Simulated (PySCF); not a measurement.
C3H8NO (SMILES C[NH+](C)C=O), charge +1, singlet, at a GFN2-xTB geometry; HF/6-31G, IEF-PCM(chloroform) run with PySCF.

The PySCF input:
```python
from pyscf import gto, scf, solvent

mol = gto.Mole()
mol.atom = '''
    C    -0.46076594    1.58970404   -0.28731487
    N    -0.24561673    0.31436950    0.43040290
    C    -1.30060950   -0.67551899    0.13688629
    C     1.13359149   -0.22755127    0.08322980
    O     1.25932452   -1.28631403   -0.39214914
    H    -0.44241684    1.41072677   -1.36165242
    H     0.31300490    2.31265550   -0.03359061
    H    -1.42973558    2.00845871   -0.02018713
    H    -0.24926365    0.51032060    1.44060337
    H    -1.31288209   -0.89058250   -0.93055655
    H    -1.10449526   -1.60331243    0.67207582
    H    -2.27128850   -0.28696994    0.43598164
    H     1.90850166    0.50882628    0.32489120
'''
mol.basis = '6-31g'
mol.charge = 1
mol.verbose = 4
mol.build()

mf = scf.RHF(mol)
mf = mf.PCM()
mf.with_solvent.method = 'IEF-PCM'
mf.with_solvent.eps = 4.7113
mf.kernel()
```

What the program printed (banner, timings and long lists left out):

```
PySCF version 2.14.0

[INPUT] verbose = 4
[INPUT] num. atoms = 13
[INPUT] num. electrons = 40
[INPUT] charge = 1
[INPUT] spin (= nelec alpha-beta = 2S) = 0
[INPUT] symmetry False subgroup None
[INPUT] Mole.unit = angstrom
[INPUT] Symbol           X                Y                Z      unit          X                Y                Z       unit  Magmom
[INPUT]  1 C     -0.460765940000   1.589704040000  -0.287314870000 AA   -0.870721434128   3.004105254715  -0.542946415815 Bohr   0.0
[INPUT]  2 N     -0.245616730000   0.314369500000   0.430402900000 AA   -0.464148351311   0.594072256916   0.813343604219 Bohr   0.0
[INPUT]  3 C     -1.300609500000  -0.675518990000   0.136886290000 AA   -2.457795750008  -1.276545883043   0.258677598308 Bohr   0.0
[INPUT]  4 C      1.133591490000  -0.227551270000   0.083229800000 AA    2.142177453238  -0.430009579597   0.157281527402 Bohr   0.0
[INPUT]  5 O      1.259324520000  -1.286314030000  -0.392149140000 AA    2.379778444749  -2.430781226886  -0.741054474584 Bohr   0.0
[INPUT]  6 H     -0.442416840000   1.410726770000  -1.361652420000 AA   -0.836046660496   2.665887231892  -2.573150150651 Bohr   0.0
[INPUT]  7 H      0.313004900000   2.312655500000  -0.033590610000 AA    0.591493536647   4.370285515469  -0.063477053257 Bohr   0.0
[INPUT]  8 H     -1.429735580000   2.008458710000  -0.020187130000 AA   -2.701808676746   3.795436894397  -0.038148146941 Bohr   0.0
[INPUT]  9 H     -0.249263650000   0.510320600000   1.440603370000 AA   -0.471040031309   0.964366169724   2.722345823425 Bohr   0.0
[INPUT] 10 H     -1.312882090000  -0.890582500000  -0.930556550000 AA   -2.480987583947  -1.682957016330  -1.758497022920 Bohr   0.0
[INPUT] 11 H     -1.104495260000  -1.603312430000   0.672075820000 AA   -2.087193547280  -3.029821384811   1.270039234742 Bohr   0.0
[INPUT] 12 H     -2.271288500000  -0.286969940000   0.435981640000 AA   -4.292113214874  -0.542294592583   0.823885894939 Bohr   0.0
[INPUT] 13 H      1.908501660000   0.508826280000   0.324891200000 AA    3.606545445678   0.961542314181   0.613955388281 Bohr   0.0

nuclear repulsion = 192.358242891033
number of shells = 41
number of NR pGTOs = 142
number of NR cGTOs = 61
basis = 6-31g
ecp = {}

******** <class 'pyscf.solvent._attach_solvent.PCMRHF'> ********
method = PCMRHF
initial guess = minao
damping factor = 0
level_shift factor = 0
DIIS = <class 'pyscf.scf.diis.CDIIS'>
diis_start_cycle = 1
diis_space = 8
diis_damp = 0
SCF conv_tol = 1e-09
SCF conv_tol_grad = None
SCF max_cycles = 50
direct_scf = True
direct_scf_tol = 1e-13
******** <class 'pyscf.solvent.pcm.PCM'> (In testing) ********

WARN: PCM is an experimental feature. It is still in testing.
Features and APIs may be changed in the future.

lebedev_order = 29 (302 grids per sphere)
eps = 4.7113
frozen = False
Set gradient conv threshold to 3.16228e-05
Initial guess from minao.
PCM E_diel = -0.000282116235211515
Solvent Energy = -0.000282116235211515
init E= -248.473967905421
  HOMO = -0.318729044276437  LUMO = 0.0324530795598168  gap/eV = 9.55615
PCM E_diel = -0.111522155088637
Solvent Energy = -0.111522155088637
cycle= 1 E= -247.073935831315  delta_E=  1.4  |g|= 0.857  |ddm|= 3.06
  HOMO = -0.492154789670586  LUMO = -0.000523042587167399  gap/eV = 13.37798
PCM E_diel = -0.0797714899650654
Solvent Energy = -0.0797714899650654
cycle= 2 E= -247.180136491807  delta_E= -0.106  |g|= 0.717  |ddm|= 1.46
  HOMO = -0.543533124459262  LUMO = 0.0343980296974282  gap/eV = 15.72631
PCM E_diel = -0.0900940909005879
Solvent Energy = -0.0900940909005879
cycle= 3 E= -247.277535030839  delta_E= -0.0974  |g|= 0.0708  |ddm|= 0.573
  HOMO = -0.522510811069802  LUMO = 0.0679300713907891  gap/eV = 16.06671
PCM E_diel = -0.089193417899968
Solvent Energy = -0.089193417899968
cycle= 4 E= -247.279561185649  delta_E= -0.00203  |g|= 0.0302  |ddm|= 0.113
  HOMO = -0.531201823361521  LUMO = 0.0655469037798422  gap/eV = 16.23836
PCM E_diel = -0.0891310996535795
Solvent Energy = -0.0891310996535795
cycle= 5 E= -247.279953823142  delta_E= -0.000393  |g|= 0.0109  |ddm|= 0.0543
  HOMO = -0.532566697048843  LUMO = 0.0651745932709753  gap/eV = 16.26537
PCM E_diel = -0.0889916843558843
Solvent Energy = -0.0889916843558843
cycle= 6 E= -247.280052399616  delta_E= -9.86e-05  |g|= 0.00574  |ddm|= 0.031
  HOMO = -0.533459376000886  LUMO = 0.0659303675874583  gap/eV = 16.31023
PCM E_diel = -0.0889233219167088
Solvent Energy = -0.0889233219167088
cycle= 7 E= -247.280072159017  delta_E= -1.98e-05  |g|= 0.00142  |ddm|= 0.0166
  HOMO = -0.533650957872051  LUMO = 0.0661160355350476  gap/eV = 16.32049
PCM E_diel = -0.0889001190079049
Solvent Energy = -0.0889001190079049
cycle= 8 E= -247.28007329425  delta_E= -1.14e-06  |g|= 0.000338  |ddm|= 0.00313
  HOMO = -0.533724491466615  LUMO = 0.0660340002406306  gap/eV = 16.32026
PCM E_diel = -0.0888955345349215
Solvent Energy = -0.0888955345349215
cycle= 9 E= -247.280073348262  delta_E= -5.4e-08  |g|= 8.84e-05  |ddm|= 0.000588
  HOMO = -0.533722523643892  LUMO = 0.0660355054654995  gap/eV = 16.32025
PCM E_diel = -0.0888946740046079
Solvent Energy = -0.0888946740046079
cycle= 10 E= -247.280073352408  delta_E= -4.15e-09  |g|= 2.37e-05  |ddm|= 0.000195
  HOMO = -0.533726311724722  LUMO = 0.0660311271510767  gap/eV = 16.32023
PCM E_diel = -0.0888946155242677
Solvent Energy = -0.0888946155242677
cycle= 11 E= -247.280073352805  delta_E= -3.97e-10  |g|= 3.7e-06  |ddm|= 8.27e-05
  HOMO = -0.5337264361126  LUMO = 0.0660310618882329  gap/eV = 16.32023
PCM E_diel = -0.0888945879356108
Solvent Energy = -0.0888945879356108
Extra cycle  E= -247.280073352813  delta_E= -8.01e-12  |g|= 1.92e-06  |ddm|= 7.65e-06
converged SCF energy = -247.280073352813
```
